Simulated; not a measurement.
Program: an electronic-structure code. Geometries: PBE0-D4/def2-TZVP. ΔE: electronic, gas phase. CCSD(T)/CBS is the MP2 limit (def2-TZVPP, def2-QZVPP) plus CCSD(T) − MP2 in def2-TZVPP, frozen cores. Functionals use def2-TZVPP. For Ge outer-core shells are correlated without core-valence functions, which leaves a few kJ/mol of doubt a bond. Scalar relativity is left out up to krypton. One conformer a species, not always the lowest.

Consider the cleavage of the Si–Si bond: `C[SiH](O)[SiH2]O` + `[OH][GeH2][OH]` → `C[SiH](O)[O][GeH2][OH]` + `O[SiH3]`.

CCSD(T)/CBS gives -1.60 eV.

(1) Another level gave -1.54 eV. Which?
A. PBE-D4/def2-TZVPP
B. CCSD/def2-TZVPP
C. HF/def2-TZVPP
D. r2SCAN/def2-TZVPP

Largest T1 diagnostic among the species: 0.012.

Results:

(1) D. r2SCAN -1.54, PBE-D4 -1.31, HF/def2-TZVPP -1.80, CCSD/def2-TZVPP -1.65 eV.

In def2-TZVPP, CCSD(T) changes the Hartree–Fock value by +0.17 eV (the triples alone add +0.02 eV) and MP2 changes it by +0.11 eV. The D4 term adds −0.05 eV with B3LYP and −0.03 eV with PBE0; it sums over pairs of atoms, weighted by their polarisabilities, and B3LYP, whose exchange is more repulsive, gets the larger term. From PBE to PBE0 (25 % exact exchange), in def2-TZVPP and without D4, ΔE moves by −0.11 eV.

B3LYP here is the variant with VWN-RPA as its local correlation; programs differ in this.

CCSD(T)/CBS has its own doubt, a few kJ/mol and more with outer-core shells, so smaller differences from it don't rank the levels.

Wall times of runs on species here (6 to 14 atoms): PBE0-D4/def2-TZVPP single point (4 runs), 0.8 to 3.9 s each on 2 to 4 threads, plus one NVIDIA H100 GPU for one of the runs; PBE0-D4/def2-TZVP relaxation (4 runs), 6 to 71 s each on 2 to 4 threads, plus one NVIDIA H100 GPU for one of the runs. They ran on AMD EPYC 7R13 or Arm Neoverse V2 (where recorded). Some hosts and some GPUs were shared with other jobs. The program was a development build.
